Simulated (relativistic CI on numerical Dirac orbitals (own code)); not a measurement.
# Md XVIII: sensitivity of the levels to the model

Base calculation: Dirac-Coulomb-Breit CI, separate exchange-only KLI orbitals for each configuration, model QED (radiative potential, 1s self-energy scaled to tabulated hydrogen-like ionisation energies), unscaled Slater integrals.

Configuration list (outside the closed core [Xe] 4f14 5d10): 5f⁴6s², 5f³6s²6p, 5f⁶, 5f⁴6s6p, 5f⁵6s, 5f³6s6p², 5f⁵6p, 5f²6s²6p6d, 5f³6s²5g, 5f³6s²6d, 5f²6s²6p7s, 5f³6s²7s, 5f³6s²8s, 5f²6s²6f7s, 5f²6s²6p², 5f6s²6p³, 5f²6s6p³, 5f6s²5g6p², 5f6s²6p²6d, 5f6s²6p²7s, 5f²6s²7s², 5f6s²6p7s², 5f²6s6p7s², 5f6s²5g7s², 5f6s²6d7s². Double excitations out of closed p, d and f shells are left out; levels of such configurations are missing from the list, as are those of other unlisted configurations, and high levels can miss mixing partners.

Variants: (1) valence Slater integrals scaled by 0.9; (2) configuration mixing switched off; (3) Breit term removed. Shifts of the energy above 5f⁴6s² ⁵I4, in cm⁻¹, for the lowest level and the first level of each name with at least 55 % of one term (blank where a level changes its place among those of its configuration and J or its character, or is not in the variant):

| Level | Base | Δ(1) | Δ(2) | Δ(3) |
| --- | --- | --- | --- | --- |
| 5f⁴6s² ⁵I4 | 0.0 | 0.0 | 0.0 | 0.0 |
| 5f⁴6s² ⁵I5 | 16565.9 | +447.5 | -1392.8 | +1076.1 |
| 5f⁴6s² ⁵I6 | 27243.5 | -1.4 | -1316.6 | +1595.6 |
| 5f⁴6s² ⁵F1 | 27829.1 | -811.6 | +2666.7 | +320.3 |
| 5f⁴6s² ³K6 | 45270.2 | -838.9 | +74.4 | +1392.2 |
| 5f⁴6s² ⁵D1 | 64127.0 | -3352.3 | +16.5 | +120.0 |
| 5f⁴6s² ³M9 | 66666.9 | -2442.4 | -324.6 | +2079.2 |

At this charge transitions that keep the count of f electrons are usually good to a few per cent. Terms inside the open d or f shell come out 10 to 20 % too wide with unscaled integrals. Levels that differ in their count of f electrons can be misplaced by several ten thousand cm⁻¹, since the correlation energy of f electrons is missing or only estimated; rates across such gaps can be off by orders of magnitude.

Ionisation energy from one configuration of each of the two ions, the ground ones as tabulated or assumed: base 339.494 eV; valence Slater integrals scaled by 0.9 339.347 eV. The NIST ASD value (theoretical) is 360 ± 17 eV. The gap of more than 2 % comes from missing correlation, or from a tabulated value that is itself an estimate.

LS names give the leading component of a level, which can be under half, so a name can repeat, a term be missing and a line seem to break the LS rules.

Run times: 4 timed runs behind this took 15 to 19 s of wall time each, on one thread of Arm Neoverse N1. The hosts were shared with other jobs, which can slow a run.
